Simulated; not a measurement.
Relative stability

The two ends of one reaction step of C₂H₁₀ClNSi, singlet (PBE0-D4/def2-TZVP).

A:

Si1  (-0.922, 0.111, -1.525)
H2  (0.449, 2.490, 2.075)
H3  (-0.154, 0.050, -2.788)
H4  (-2.228, -0.581, -1.581)
Cl5  (-1.374, 2.121, -1.251)
H6  (0.080, 2.464, 1.426)
N7  (0.010, -0.589, -0.291)
C8  (1.443, -0.419, -0.229)
C9  (-0.581, -1.032, 0.951)
H10  (1.737, 0.339, 0.509)
H11  (1.835, -0.113, -1.201)
H12  (1.928, -1.363, 0.047)
H13  (-0.418, -0.314, 1.765)
H14  (-1.657, -1.173, 0.834)
H15  (-0.148, -1.992, 1.258)
(Å)

B:

Si1  (-0.879, 1.014, -1.160)
H2  (0.074, 2.096, -0.817)
H3  (-0.341, -0.194, -1.832)
H4  (-2.066, 0.847, -0.287)
Cl5  (-1.828, 1.928, -2.835)
H6  (-0.051, 0.665, 1.368)
N7  (0.129, 0.031, 0.596)
C8  (1.565, -0.065, 0.375)
C9  (-0.479, -1.261, 0.880)
H10  (2.088, -0.532, 1.217)
H11  (1.976, 0.930, 0.204)
H12  (1.742, -0.666, -0.520)
H13  (-0.015, -1.763, 1.736)
H14  (-1.544, -1.129, 1.074)
H15  (-0.370, -1.900, 0.000)
(Å)

Basis: def2-TZVPP; cores frozen in the correlated methods. B3LYP uses VWN-RPA correlation.

(1) Which structure is lower at CCSD(T), and by how much? (To be estimated.)

(2) Do the other methods give the same order? (Judge from chemistry; the calculation decides.)

The T1 diagnostic stays at or below 0.010.

Answers

(1) By the calculation: A, by 0.058 eV (electronic energy, against the other). By their contacts, A is a complex of C₂H₈ClNSi (CN(C)[SiH2]Cl) + H₂ and B is a complex of SiH₃Cl ([SiH3][Cl]) + C₂H₇N (CNC).

(2) By the calculation: Not all: SPW92 gives the other order.

```
      method  E(B) − E(A) (eV)
       SPW92            -0.152
      PBE-D4             0.047
     BLYP-D4             0.180
   r2SCAN-D4             0.063
      B97M-V             0.071
     PBE0-D4             0.017
    B3LYP-D4             0.141
  r2SCAN0-D4             0.035
    BHLYP-D4             0.109
CAM-B3LYP-D4             0.101
     wB97X-V             0.055
     wB97M-V             0.053
      B2PLYP             0.121
    PBE-QIDH             0.020
  RPA on PBE             0.063
          HF             0.181
         MP2             0.114
        CCSD             0.056
     CCSD(T)             0.058
```

Labels in which every atom is bracketed show which atoms are joined, not bond orders.

For scale, one of the runs: CCSD(T)/def2-TZVPP, 317 basis functions, launched by `dft run in.yaml --threads 8 --pin off --events-out ev --progress --plain --max-ram 19148MiB`. Hardware: 8 CPU threads of an Arm Neoverse V2, shared host. Wall time 3.5 min; peak host memory 12 GiB.
